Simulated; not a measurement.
Calculated with an electronic-structure code (gas phase, PBE0-D4/def2-TZVP geometries, no zero-point term in ΔE). CCSD(T)/CBS is the MP2 limit (def2-TZVPP, def2-QZVPP) plus CCSD(T) − MP2 in def2-TZVPP, frozen cores. DFT in def2-TZVPP. Elements past krypton have def2 core potentials. For Sb outer-core shells are correlated without core-valence functions, which leaves a few kJ/mol of doubt a bond. Each species was taken in one conformer, which may not be the lowest.

Reaction (redistribution): `C[B](F)[SbH][Cl]` + `[AlH2][SiH2][SiH3]` → `CB(F)[SiH2][AlH2]` + `[SiH3][SbH][Cl]`

(1) Is it downhill or uphill in electronic energy at CCSD(T)/CBS, and by how much? (Best estimate.)

(2) What do these levels give: ωB97X-V, B2PLYP, SCS-MP2/def2-TZVPP, HF/def2-QZVPP, HF/CBS(def2), MP2/CBS(def2)? (Best estimate.)

Largest T1 diagnostic among the species: 0.014.

Answers

(1) Computed: Nearly level: ΔE = -0.3 kJ/mol.

(2) The program gave: ωB97X-V -0.3, B2PLYP -2.5, SCS-MP2/def2-TZVPP 1.1, HF/def2-QZVPP -4.4, HF/CBS(def2) -4.5, MP2/CBS(def2) 0.2 kJ/mol.

In def2-TZVPP, CCSD(T) changes the Hartree–Fock value by +5.7 kJ/mol (the triples alone add +0.6 kJ/mol) and MP2 changes it by +6.2 kJ/mol.

Wall times of runs on species here (7 to 12 atoms): PBE0-D4/def2-TZVPP single point (4 runs), 0.9 to 2.8 s each; PBE0-D4/def2-TZVP vibrational analysis (3 runs), 32 s to 2 min each. They ran on 2 to 4 threads of various AMD EPYC, Arm Neoverse and Intel Xeon processors (where recorded). Some hosts were shared, and the program was a development build.
